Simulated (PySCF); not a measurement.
**Predicted spectroscopic data**

- NMR shieldings at PBE0/pcSseg-1/GIAO
- GFN2-xTB geometry
- code: PySCF
- fast rotation and ring inversion assumed for equivalent nuclei, no solvent, no relativistic terms, one computed conformer

Scale: TMS for 1H (σ = 31.72 ppm) and 13C (σ = 186.93 ppm) (reference shieldings calculated alike). Splittings of carbon signals by F and P are missing where no couplings were computed. Where no couplings were computed, multiplicities follow the n + 1 count of equivalent neighbours, and m marks all less simple cases (inequivalent or close neighbours, rings, F or P nearby). Shifts are as computed. Against solution values, carbons near 30 ppm lie about +3 ppm off and those near 130 ppm about +5 ppm; carbons on Cl a further +6 ppm. Of 1211 compounds with measured shifts, 218 miss one by over three times the rms of a fit or turn the order of signals round; such compounds aren't used in these exercises. Carbons bonded to Cl come out too deshielded. OH and NH positions are gas-phase values without hydrogen bonding to other molecules.

Compound 1 (C₆H₁₀FN). 1H NMR (600 MHz, computed): δ 10.17 (br s, 1H), 5.03 (m, 1H), 2.91 (m, 1H), 2.78 (m, 1H), 2.40 (m, 1H), 2.40 (m, 1H), 2.29 (m, 1H), 1.77 (m, 1H), 1.59 (m, 1H), 1.54 (m, 1H). 13C{1H} NMR (computed): δ 182.8 (C), 89.9 (CH), 39.4 (CH2), 36.9 (CH2), 36.7 (CH2), 36.5 (CH2). Structure: SMILES C1C(F)CCC(=N)C1.

Compound 2 (C₆H₁₀ClFSi). 1H NMR (600 MHz, computed): δ 5.56 (m, 1H), 5.50 (m, 1H), 4.72 (m, 2H), 2.03 (s, 3H), 1.94 (s, 3H). 13C{1H} NMR (computed): δ 172.6, 171.0, 123.4, 116.2, 31.8, 27.2. Structure: SMILES CC(C)=C[SiH2]/C(F)=C/Cl.

Run times: of two timed runs behind this (PBE0/pcSseg-1 NMR shielding; inputs of 18 to 19 atoms), the shorter took 23 s of wall time and the longer 45 s, on one thread of Arm Neoverse V2 (where recorded). Some hosts were shared with other jobs, which can slow a run.
